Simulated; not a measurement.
Cartesian coordinates in Å:
```
N -1.578 0.995 -1.378
C -0.743 0.579 -0.702
Ge 0.770 0.096 0.393
F 0.147 -0.306 1.944
F 1.404 -1.364 -0.258
```

Total charge 0; spin multiplicity 2.

Problem. List the ωB97M-V/def2-TZVPP orbital energies in eV. (Estimate.)

Solution. The calculation gave: α occupied: -10869.47, -1365.15, -1212.91, -1212.87, -1212.87, -678.24, -678.24, -395.89, -283.16, -177.07, -126.35, -126.28, -126.27, -39.61, -39.38, -39.11, -39.05, -39.04, -36.35, -35.69, -29.01, -20.73, -17.40, -16.80, -16.03, -15.34, -15.32, -14.97, -13.91, -13.25, -13.20, -10.74. α empty: 0.48, 0.69, 3.18, 3.53, 3.80, 4.22, 5.74, 7.57. β occupied: -10869.43, -1365.13, -1212.86, -1212.85, -1212.85, -678.15, -678.15, -395.87, -283.08, -177.00, -126.25, -126.24, -126.22, -39.53, -39.29, -38.98, -38.97, -38.97, -36.15, -35.50, -28.93, -20.19, -17.04, -16.42, -15.67, -15.23, -15.03, -14.88, -13.64, -13.14, -13.12. β empty: -3.10, 0.71, 1.00, 3.38, 3.63, 4.08, 4.40, 6.10. ⟨S²⟩ = 0.752.

Wall times of runs on this molecule (5 atoms): B97M-V/def2-TZVPP single point, 9.5 s; wB97M-V/def2-TZVPP single point, 14 s. They ran on 2 threads (processor not recorded). The program was a development build.
